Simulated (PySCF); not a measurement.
H$_{6}$BP (SMILES B.P), singlet, geometry from GFN2-xTB. Base run: PBE0/6-31G* (PySCF).

The PySCF input:
```python
from pyscf import gto, scf, dft, solvent

mol = gto.Mole()
mol.atom = '''
    B     0.459817    1.060597    0.728141
    H     1.593931    0.790807    0.973153
    H     0.334903    2.000203    0.006637
    H    -0.243595    1.096098    1.688860
    P    -0.181665   -0.419023   -0.287675
    H     0.413890   -0.761625   -1.492169
    H    -1.488274   -0.445595   -0.751285
    H    -0.184959   -1.697533    0.249229
'''
mol.basis = '6-31g*'
mol.charge = 0
mol.spin = 0
mol.verbose = 4
mol.build()

mf = dft.RKS(mol)
mf.xc = 'pbe0'
mf.kernel()
```

Base: dipole (D) 4.03; HOMO-LUMO gap (eV) 9.38.

A changed run: ΔE vs base (kcal/mol) -5.45; dipole (D) 5.14; HOMO-LUMO gap (eV) 10.00.

**Question.** Name the change that produced these shifts.
(A) model = IEF-PCM; solvent = n-hexane
(B) model = IEF-PCM; solvent = methanol; vdw_scale = 1.0
(C) model = IEF-PCM; solvent = methanol; lebedev_order = 11
(D) model = IEF-PCM; solvent = methanol
(E) model = ddCOSMO; solvent = methanol

**Answer.** E, model = ddCOSMO; solvent = methanol

The base is the gas phase, so ΔE is the electrostatic part of solvation at a fixed geometry, without cavity and dispersion terms.
